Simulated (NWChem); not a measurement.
CH4BF3O; SMILES of its parts CO.B(F)(F)F

```xyz
10

B     -0.0917     0.6375    -0.0010
F      0.9603     1.4602     0.2130
F     -1.1037     0.6858     0.8866
F     -0.4654     0.5001    -1.2983
C     -0.0734    -2.0363    -0.0488
O      0.6318    -0.8595     0.3453
H     -0.1863    -2.0788    -1.1410
H     -1.0612    -1.9679     0.4208
H      0.4547    -2.9208     0.3314
H      1.5328    -0.8397    -0.0056
```
Atoms are numbered in this order, from 1.

Computed with NWChem. Pople sets run with spherical d functions. Geometry: optimised at PBE0/def2-SVP. GIAO values for the isolated, static molecule; σ is the absolute isotropic shielding, δ = σ(reference) − σ with the isolated reference molecule computed at the same levels (11B: boron trifluoride, 13C: tetramethylsilane, 19F: trichlorofluoromethane, 1H: tetramethylsilane, 17O: water).

```
level                                 δ B1 (ppm)  δ F2 (rotor mean) (ppm)  δ C5 (ppm)  δ O6 (ppm)  δ H7 (rotor mean) (ppm)  δ H10 (ppm)
------------------------------------  ----------  -----------------------  ----------  ----------  -----------------------  -----------
KT2/pcSseg-1                                -9.6                   -192.4        53.6        59.7                     3.71         1.70
BHandHLYP/pcSseg-1                         -11.5                   -143.8        52.3        50.3                     3.76         2.23
LDA (Slater exchange, VWN5)/pcSseg-1           ?                        ?           ?           ?                     3.76            ?
Hartree-Fock/6-31G*                         -7.9                   -107.9        47.7        19.7                     3.80         2.22
```

Problem. Complete the blanks.

Solution. 
- LDA (Slater exchange, VWN5)/pcSseg-1, δ B1 (ppm): -10.7
- LDA (Slater exchange, VWN5)/pcSseg-1, δ F2 (rotor mean) (ppm): -184.3
- LDA (Slater exchange, VWN5)/pcSseg-1, δ C5 (ppm): 54.5
- LDA (Slater exchange, VWN5)/pcSseg-1, δ O6 (ppm): 68.3
- LDA (Slater exchange, VWN5)/pcSseg-1, δ H10 (ppm): 1.81
